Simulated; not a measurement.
Input (FCI/STO-3G):

Input:
```yaml
crystal:
  periodic: [false, false, false]
  atoms:
    - {symbol: Al, position_ang: [0.07951754, -0.50892024, -0.01259072]}
    - {symbol: O, position_ang: [1.09530182, 0.46530510, -0.97250662]}
    - {symbol: H, position_ang: [1.06115209, 1.42158845, -1.04595819]}
    - {symbol: O, position_ang: [-1.17764818, 0.06171992, 0.98554525]}
    - {symbol: H, position_ang: [-1.43610916, 0.97817455, 1.10532848]}
basis:
  gaussian:
    orbitals: STO-3G
magnetization: {spin_polarized: true, initial_magnetization: 1}
correlation: {method: fci, electrons: outside_noble_gas}
```

Output:

```
Functional definition: HF
integrals: 0.00 GiB planned
373 factors; integrals over basis functions are off by at most 5.2e-8 eV
mean field: 0.06 GiB planned
mean field evaluation 1: about -10549.9049 eV, gradient 2.2e1 eV
mean field evaluation 2: about -10549.9646 eV, gradient 2.2e1 eV
mean field evaluation 4: about -10553.7026 eV, gradient 1.6e0 eV
mean field evaluation 8: about -10553.7607 eV, gradient 8.6e-5 eV
mean field -10553.75904432 eV, -387.8434912839 hartree, gradient 1.9e-6 eV, S^2 0.752787; 0 other end points of the search recorded, 0 dependent functions left out
mean field evaluation 16: about -10553.7395 eV, gradient 1.5e-1 eV
7 core orbitals not correlated
reference -10553.73951356 eV, -387.8427735418 hartree; 9, 8 occupied and 5, 6 virtual orbitals, 373 factors
configuration interaction: 0.90 GiB planned
state -10556.79583935 eV, -387.9550914429 hartree
Total energy: -10556.79583935 eV, -387.9550914429 hartree
```

It need not be the lowest isomer of its formula.
